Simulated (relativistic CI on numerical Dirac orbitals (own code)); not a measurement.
**One change at a time: Cf**

Base calculation: Dirac-Coulomb-Breit CI, orbitals from a KLI potential per configuration, a model potential for QED, valence Slater integrals scaled by 0.85, P86 correlation energy added to each configuration.

CI space (outside the closed core [Rn]): 5f¹⁰7s², 5f¹⁰7s7p, 5f⁹7s²7p, 5f¹¹7s, 5f¹², 5f¹⁰8s², 5f¹¹8s. The list is cut by size and lacks configurations that can hold low levels.

The lowest level and the first level of each name with at least 55 % of one term (blank where a level has no safe partner in the second run):

```json
{"Level": "5f¹⁰7s² ⁵I8", "Base (cm⁻¹)": "0.0", "Shift (cm⁻¹)": "0.0"}
{"Level": "5f¹⁰7s² ⁵I7", "Base (cm⁻¹)": "8968.2", "Shift (cm⁻¹)": "+132.6"}
{"Level": "5f¹⁰7s² ⁵I6", "Base (cm⁻¹)": "11874.6", "Shift (cm⁻¹)": "-662.4"}
{"Level": "5f¹⁰7s7p ⁷K°10", "Base (cm⁻¹)": "16461.8", "Shift (cm⁻¹)": "+314.3"}
{"Level": "5f¹⁰7s² ⁵G6", "Base (cm⁻¹)": "19196.4", "Shift (cm⁻¹)": "-1083.5"}
{"Level": "5f¹⁰7s² ⁵F3", "Base (cm⁻¹)": "20745.2", "Shift (cm⁻¹)": "-1202.5"}
{"Level": "5f⁹7s²7p ⁷I9", "Base (cm⁻¹)": "20838.9", "Shift (cm⁻¹)": "+681.0"}
{"Level": "5f¹⁰7s² ³L9", "Base (cm⁻¹)": "23356.3", "Shift (cm⁻¹)": "-1687.5"}
{"Level": "5f¹⁰7s² ³K7", "Base (cm⁻¹)": "23992.9", "Shift (cm⁻¹)": "-1363.6"}
```

Correlation outside the listed configurations is missing or only estimated: errors of thousands of cm⁻¹ between configurations and terms are usual at this charge. Rates and lifetimes follow the computed energies and can be off by large factors. The fine structure of a lone outer electron comes out too small, for d and f at times inverted, and misplaced configurations move strength between like terms.

Problem. One thing was changed in a second run, which moved the levels as shown. Which?
A. valence Slater integrals scaled by 0.75
B. Breit term removed
C. QED terms removed
D. configuration mixing switched off
E. one mean potential for all configurations
F. Slater integrals left unscaled

Solution. A. Valence Slater integrals scaled by 0.75. Scaling acts on the splittings between terms and on the mixing, and leaves the fine structure of pure LS terms nearly alone; in jj coupling it moves the levels of one term differently.

LS names give the leading component of a level, which can be under half, so a name can repeat, a term be missing and a line seem to break the LS rules.

Time and hardware: two timed runs behind this needed 3.9 s of wall time each, on one thread (processor not recorded).
